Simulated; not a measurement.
Consider the redistribution: `IB1BC1` + `[OH][Ge]([F])([Cl])[Cl]` → `OB1BC1` + `[F][Ge]([Cl])([Cl])[I]`.

Calculated with an electronic-structure code (gas phase, PBE0-D4/def2-TZVP geometries, no zero-point term in ΔE). CCSD(T)/CBS is the MP2 limit (def2-TZVPP, def2-QZVPP) plus CCSD(T) − MP2 in def2-TZVPP, frozen cores. DFT in def2-TZVPP. def2 core potentials past Kr. For Ge, I outer-core shells are correlated without core-valence functions, which leaves a few kJ/mol of doubt a bond. Scalar relativity is left out up to krypton. One conformer a species, not always the lowest. Close contacts that the SMILES don't draw, and that count in the energies: H···B 1.43 Å in `IB1BC1`.

```json
{"level": "r2SCAN-D4", "ΔE (kJ/mol)": "-91.3", "difference from CCSD(T)/CBS": "-9.4"}
{"level": "PBE0-D4", "ΔE (kJ/mol)": "-91.9", "difference from CCSD(T)/CBS": "-10.0"}
{"level": "r2SCAN0-D4", "ΔE (kJ/mol)": "-89.3", "difference from CCSD(T)/CBS": "-7.4"}
{"level": "CAM-B3LYP-D4", "ΔE (kJ/mol)": "-95.8", "difference from CCSD(T)/CBS": "-13.9"}
{"level": "ωB97M-V", "ΔE (kJ/mol)": "-92.2", "difference from CCSD(T)/CBS": "-10.3"}
{"level": "B2PLYP", "ΔE (kJ/mol)": "-88.6", "difference from CCSD(T)/CBS": "-6.7"}
{"level": "BLYP", "ΔE (kJ/mol)": "-103.3", "difference from CCSD(T)/CBS": "-21.4"}
{"level": "r2SCAN", "ΔE (kJ/mol)": "-91.1", "difference from CCSD(T)/CBS": "-9.2"}
{"level": "PBE0", "ΔE (kJ/mol)": "-90.7", "difference from CCSD(T)/CBS": "-8.8"}
{"level": "r2SCAN0", "ΔE (kJ/mol)": "-89.0", "difference from CCSD(T)/CBS": "-7.1"}
{"level": "BHLYP", "ΔE (kJ/mol)": "-96.0", "difference from CCSD(T)/CBS": "-14.1"}
{"level": "CAM-B3LYP", "ΔE (kJ/mol)": "-94.4", "difference from CCSD(T)/CBS": "-12.5"}
{"level": "LC-ωPBE", "ΔE (kJ/mol)": "-81.7", "difference from CCSD(T)/CBS": "0.2"}
{"level": "HF/def2-TZVPP", "ΔE (kJ/mol)": "-92.4", "difference from CCSD(T)/CBS": "-10.5"}
{"level": "MP2/def2-QZVPP", "ΔE (kJ/mol)": "-73.8", "difference from CCSD(T)/CBS": "8.1"}
{"level": "MP2/CBS(def2)", "ΔE (kJ/mol)": "-76.1", "difference from CCSD(T)/CBS": "5.8"}
{"level": "CCSD(T)/CBS", "ΔE (kJ/mol)": "-81.9", "difference from CCSD(T)/CBS": "0"}
```

Task: What do rigid-rotor, harmonic-oscillator terms from PBE0-D4/def2-TZVP frequencies (298.15 K, 1 bar) make of the CCSD(T)/CBS value? (Best estimate.)

Result: the program gave: ΔZPE = +3.0 kJ/mol, ΔH = -79.3 kJ/mol, ΔS = -11 J/(mol·K), ΔG = -76.0 kJ/mol.

Largest T1 diagnostic among the species: 0.013.

From BLYP to BHLYP (50 % exact exchange), in def2-TZVPP and without D4, ΔE moves by +7.3 kJ/mol. In def2-TZVPP, CCSD(T) changes the Hartree–Fock value by +15.9 kJ/mol (the triples alone add +1.7 kJ/mol) and MP2 changes it by +21.7 kJ/mol. Leaving LDA and LC-ωPBE aside and taking each functional with its dispersion term where it has one, the values, not all of them listed here, spread over 25.3 kJ/mol, from BLYP-D4 to PBE-QIDH.

CCSD(T)/CBS has its own doubt, a few kJ/mol and more with outer-core shells, so smaller differences from it don't rank the levels.

Wall times of runs on species here (5 to 8 atoms): BLYP-D4/def2-TZVPP single point (4 runs), 0.75 to 2.6 s each on 2 to 4 threads; PBE0-D4/def2-TZVPP single point (4 runs), 1.2 to 6 s each on 2 to 4 threads; r2SCAN0-D4/def2-TZVPP single point (4 runs), 1.9 to 8.5 s each on 2 to 4 threads; B97M-V/def2-TZVPP single point (4 runs), 2.1 to 9.5 s each on 2 to 4 threads; PBE0-D4/def2-TZVP relaxation (4 runs), 9 to 20 s each on 2 to 4 threads, plus one NVIDIA H100 GPU for one of the runs; PBE0-D4/def2-TZVP vibrational analysis (4 runs), 40 to 86 s each on 2 to 4 threads, plus one NVIDIA H100 GPU for one of the runs. They ran on various AMD EPYC and Arm Neoverse processors. The hosts and some GPUs were shared with other jobs. The program was a development build.
